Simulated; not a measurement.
Spin states of cyclopentasilane, started from a rough parent molecule geometry. Each multiplicity (1, 3) was relaxed separately from this start (or a copy with other small noise):

```xyz
15

Si     0.7899     1.1879     1.3838
Si     1.8663    -0.5471     0.2521
Si     0.2959    -1.7145    -1.0189
Si    -1.7059    -0.4014    -0.8536
Si    -1.2488     1.5295     0.2686
H      0.5364     0.8231     2.7945
H      1.6152     2.4141     1.4773
H      2.5663    -1.5118     1.1807
H      2.9707    -0.0283    -0.6152
H      0.1145    -3.0834    -0.5989
H      0.7116    -1.8477    -2.4026
H     -2.7736    -1.2223    -0.1691
H     -2.3108    -0.2066    -2.2002
H     -1.1011     2.6152    -0.6589
H     -2.3266     1.9933     1.1604
```

Charge 0. Energies are electronic, without zero-point terms. Runs at multiplicity 5 are not shown (unconverged, doubtful or too high), so this orders the listed states alone. The multiplicity alone is fixed; the spatial state is the one that the search reached.

### Question
Give the order of the spin states from PBE0/def2-TZVP (unrestricted).

### Answer
Singlet < triplet. The singlet lies lowest; the triplet follows 68.1 kcal/mol above it.

```csv
state,ΔE (kcal/mol),<S²>,point group,bonding,Hessian
singlet,0.0,0.00,C2,same bonds,very flat minimum (lowest mode 7 cm⁻¹; its symmetry is not resolved)
triplet,68.1,2.01,C1,[SiH2][SiH2][SiH2][SiH2][SiH2],minimum
```

- singlet: Distances (Å): Si1–Si2 2.346, Si1–Si5 2.344, Si1–H6 1.491, Si1–H7 1.489, Si2–Si3 2.358, Si2–H8 1.489, Si2–H9 1.491, Si3–Si4 2.357 (the first ones only); angles (°): Si2–Si1–Si5 102.1, Si2–Si1–H6 109.3, Si2–Si1–H7 113.5, Si5–Si1–H6 108.8, Si5–Si1–H7 114.2, H6–Si1–H7 108.7, Si1–Si2–Si3 104.9, Si1–Si2–H8 113.4 (the first ones only).
- triplet: Distances (Å): Si1–Si2 2.325, Si1–Si5 2.346, Si1–H6 1.490, Si1–H7 1.493, Si2–H8 1.489, Si2–H9 1.488, Si3–Si4 2.327, Si3–H10 1.490 (the first ones only); angles (°): Si2–Si1–Si5 109.2, Si2–Si1–H6 108.6, Si2–Si1–H7 111.6, Si5–Si1–H6 109.9, Si5–Si1–H7 109.8, H6–Si1–H7 107.7, Si1–Si2–H8 115.6, Si1–Si2–H9 113.8 (the first ones only).
